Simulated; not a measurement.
C₂H₅BClF (`CB(Cl)CF`) at its PBE0-D4/def2-TZVP geometry, where that method's forces vanish. Charge 0, multiplicity 1.

```xyz
10

C    -0.0877    0.7863    1.1539
B    -0.5448   -0.1463    0.0066
Cl   -2.2032   -0.7269   -0.1109
C     0.4149   -0.6567   -1.1237
F     1.7116   -0.1792   -0.9885
H     0.6681    0.2598    1.7502
H     0.4387    1.6537    0.7414
H    -0.8884    1.1192    1.8128
H     0.0390   -0.3560   -2.1106
H     0.4519   -1.7539   -1.1313
```

**Question.** What forces (eV/Å) does ωB97M-V/def2-TZVPP give on these atoms? (Estimate.)

**Answer.** The calculation gave: 
```
C1   0.066  0.070  0.077
B2   0.070  0.018 -0.006
Cl3 -0.088 -0.031 -0.006
C4  -0.268 -0.175 -0.137
F5   0.244  0.108  0.052
H6  -0.054  0.031 -0.044
H7  -0.040 -0.062  0.024
H8   0.053 -0.028 -0.052
H9   0.026 -0.024  0.087
H10 -0.009  0.093  0.005
```

Wall-clock times of runs on this molecule (10 atoms): PBE0-D4/def2-TZVPP single point, 2.1 s; PBE0-D4/def2-TZVP vibrational analysis, 1.8 min. They ran on 4 threads of Intel Xeon Platinum 8488C. The hosts were shared with other jobs. The program was a development build.
